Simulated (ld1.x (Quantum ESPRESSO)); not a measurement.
# Hf ultrasoft: all-electron and pseudo phase curves

- Element: Hf (Z = 72)
- Generator: ld1.x (Quantum ESPRESSO) 7.5
- Type: ultrasoft
- Functional: LDA (PZ)
- Relativity: scalar-relativistic
- Frozen core: [Kr] 4d10
- Valence charge: 26
- Reference configuration: 4f14 5s2 5p6 5d3 6s1 6p0
- Partial waves: 5s (bound): rcut 1.60, rcutus 1.70 bohr; 6s (bound): rcut 1.60, rcutus 1.70 bohr; 5p (bound): rcut 1.85, rcutus 2.40 bohr; 6p (bound, empty): rcut 1.85, rcutus 2.40 bohr; 5d (bound): rcut 1.75, rcutus 1.90 bohr; 5d channel at 2.35 Ry: rcut 1.75, rcutus 1.90 bohr; 4f (bound): rcut 0.60, rcutus 0.75 bohr; 4f channel at -0.2 Ry: rcut 0.60, rcutus 0.75 bohr
- Local potential: all-electron potential smoothed inside 1.50 bohr (lloc = -1)
- Core correction: none
- Augmentation charge: built from norm-conserving waves at rcut, not smoothed further

The phase is arctan(r·u′/u) with u = r·R(r), unwrapped; energies in Ry, scanned from -7 to 5 Ry. A pole is an energy at which the radial function vanishes at the test radius. The pseudo phase is shifted by a multiple of π to meet the all-electron one at the reference energy, and phase errors are pseudo minus all-electron; the curves can meet again beyond the range given. Levels narrower than the energy grid can be missing from the lists of poles.

Problem. For each channel, where are the poles, and over which energies does the pseudopotential scatter like the atom?

Solution.

| channel | radius (bohr) | reference energy (Ry) | poles, all-electron | poles, pseudo | unbroken range about the reference energy with phases within 0.05 rad | phase error 1 Ry above the reference energy (rad) |
| --- | --- | --- | --- | --- | --- | --- |
| s | 2.60 | -0.36 | -4.79, 2.92 | -4.84, -4.60 | not even at the reference energy | +1.057 |
| p | 2.60 | -0.10 | -2.36, 4.67 | -2.39, 1.41 | not even at the reference energy | -0.309 |
| d | 2.60 | -0.16 | 0.77 | 0.73 | not even at the reference energy | -0.010 |
| f | 2.60 | -1.15 | -1.13, 4.28 | -1.19, 4.23 | not even at the reference energy | -0.005 |

A Bessel basis up to 400 Ry misses an occupied level by 1.20 Ry, so cutoffs and ghosts were not judged. Its overlap operator is not positive definite in a basis up to 400 Ry (lowest eigenvalue p -0.41), so the file is unfit for use: the generalised eigenproblem breaks down once the basis is large enough, and its test numbers describe a broken file. The potential misses its own reference levels by up to 1.1 eV, so it is not fit for use.

Phases in the d channel:

```csv
E (Ry),all-electron,pseudo
-7.00,1.423,1.423
-6.48,1.417,1.417
-5.96,1.410,1.410
-5.44,1.402,1.402
-4.92,1.393,1.392
-4.40,1.382,1.381
-3.88,1.368,1.367
-3.36,1.351,1.350
-2.84,1.329,1.327
-2.32,1.297,1.294
-1.80,1.248,1.243
-1.28,1.157,1.147
-0.76,0.913,0.875
-0.24,-0.326,-0.489
0.28,-1.357,-1.387
0.80,-1.578,-1.589
1.32,-1.687,-1.694
1.84,-1.777,-1.784
2.36,-1.889,-1.901
2.88,-2.090,-2.121
3.40,-2.618,-2.740
3.92,-3.714,-3.856
4.44,-4.257,-4.317
4.96,-4.453,-4.489
```

The calculation behind this took 1.3 s on one thread (processor not recorded).
